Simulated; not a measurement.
Results of a calculation; reference values are marked as such.
The einsteinium ion Es87+, 12 electrons, occupied as [Ne] 3s2. Level of theory: scalar-relativistic Kohn-Sham, exchange-only LDA, spin-polarised, spherical densities, point nucleus (a radial shooting solver on a logarithmic mesh with Libxc functionals).

Unscreened Slater integrals over Kohn-Sham orbitals (hartree). They are taken over the spin-up orbitals.

F0(3s,3s): 7.2853
F0(3s,2p): 9.4738
G1(3s,2p): 1.0388
F0(3s,2s): 9.4053
G0(3s,2s): 0.84936
F0(3s,1s): 11.249
G0(3s,1s): 0.66941
F0(2p,2p): 19.002
F2(2p,2p): 8.9042
F0(2p,2s): 18.317
G1(2p,2s): 10.751
F0(2p,1s): 26.129
G1(2p,1s): 4.8251
F0(2s,2s): 17.970
F0(2s,1s): 25.894
G0(2s,1s): 2.8915
F0(1s,1s): 79.527

Run time: the run behind this needed 0.12 s of wall time on one thread (processor not recorded).
